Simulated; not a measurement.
Results of a calculation; reference values are marked as such.
All-electron atom: Fm LIX in [Kr] 4d6 (the NIST ground configuration). Level of theory: Dirac Kohn-Sham, LB94 model potential, spin-unpolarised, spherical densities, finite nucleus; open shells fill j = l - 1/2 first; Fermi nuclear charge, rms radius 5.89 fm (estimated from 0.836 A^(1/3) + 0.57 fm) (a radial shooting solver on a logarithmic mesh with Libxc functionals).

Normalised radial functions P(r) = r R(r) (large component), r in bohr:

```
   r/bohr * 4s1/2, o 4d5/2 (the largest magnitude, 2.31, reaches the edge; | marks zero, & curves that meet)
 0.001298                             o     *
  0.00186                             o      *
 0.002645                             o       *
 0.003791                             o       *
  0.00539                             o       *
 0.007726                             o     *
  0.01107                             |o *
  0.01575                          *  |o
  0.02257                    *        |  o
  0.03235                 *           |     o
    0.046                      *      |          o
  0.06593                             |      *       o
  0.09375                             |              o *
   0.1344                             |   o  *
   0.1926           * o               |
   0.2739  * o                        |
   0.3925             o  *            |
   0.5626                         o * |
      0.8                             &
```

4s1/2: eigenvalue -4726.6 eV, 3 radial nodes at r = 0.0132, 0.0560, 0.150 bohr, <r> = 0.261 bohr, 90 % of the charge inside 0.371 bohr. 4d5/2: eigenvalue -3726.2 eV, 1 radial node at r = 0.145 bohr, <r> = 0.280 bohr, 90 % of the charge inside 0.408 bohr.

Cost: the calculation behind this needed 0.15 s (wall time) on one thread (processor not recorded).
